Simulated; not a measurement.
Problem. All-electron atom: Fm4+ in [Rn] 5f10 (the NIST ground configuration). Calculated with a radial shooting solver on a logarithmic mesh with Libxc functionals: Dirac Kohn-Sham, PBE, spin-unpolarised, spherical densities, finite nucleus; open shells are shared between the two j in proportion to 2j + 1; Fermi nuclear charge, rms radius 5.89 fm (estimated from 0.836 A^(1/3) + 0.57 fm). Some entries of the table are withheld. Estimate them.

| orbital | occ. | eigenvalue (hartree) | <r> (bohr) | <r^2> (bohr^2) |
|---|---|---|---|---|
| 1s1/2 | 2 | (1) | 0.01201 | 0.0002052 |
| 2s1/2 | 2 | -1009.670 | 0.04948 | 0.002977 |
| 2p1/2 | 2 | -978.0636 | 0.03950 | 0.002004 |
| 2p3/2 | 4 | -763.2260 | 0.05089 | 0.003160 |
| 3s1/2 | 2 | -262.7643 | 0.1294 | 0.01934 |
| 3p1/2 | 2 | -247.9526 | 0.1208 | 0.01719 |
| 3p3/2 | 4 | -197.3808 | 0.1412 | 0.02321 |
| 3d3/2 | 4 | -174.0264 | 0.1211 | 0.01722 |
| 3d5/2 | 6 | -164.3090 | 0.1270 | 0.01880 |
| 4s1/2 | 2 | -71.34218 | 0.2792 | (2) |
| 4p1/2 | 2 | -64.42045 | 0.2760 | 0.08689 |
| 4p3/2 | 4 | -50.69120 | 0.3147 | 0.1125 |
| 4d3/2 | 4 | -39.75050 | 0.3084 | 0.1095 |
| 4d5/2 | 6 | -37.31265 | 0.3195 | 0.1173 |
| 4f5/2 | 6 | -22.89770 | 0.3022 | 0.1061 |
| 4f7/2 | 8 | -22.22049 | 0.3075 | 0.1097 |
| 5s1/2 | 2 | (3) | 0.5673 | 0.3600 |
| 5p1/2 | 2 | -14.86325 | 0.5838 | (4) |
| 5p3/2 | 4 | -11.30088 | 0.6646 | (5) |
| 5d3/2 | 4 | -7.09119 | 0.7250 | 0.5967 |
| 5d5/2 | 6 | -6.56096 | 0.7522 | 0.6423 |
| 6s1/2 | 2 | -3.84171 | 1.226 | 1.676 |
| 6p1/2 | 2 | -2.95245 | 1.344 | 2.023 |
| 6p3/2 | 4 | -2.33638 | 1.568 | 2.751 |
| 5f5/2 | 4.28571 | -1.92474 | 1.013 | 1.222 |
| 5f7/2 | 5.71429 | -1.84373 | 1.039 | 1.287 |

Solution. 
(1) 1s1/2 eigenvalue (hartree): -5225.212
(2) 4s1/2 <r^2> (bohr^2): 0.08817
(3) 5s1/2 eigenvalue (hartree): -17.73103
(4) 5p1/2 <r^2> (bohr^2): 0.3830
(5) 5p3/2 <r^2> (bohr^2): 0.4959

Cost: the calculation behind this needed 0.22 s on one thread (processor not recorded).
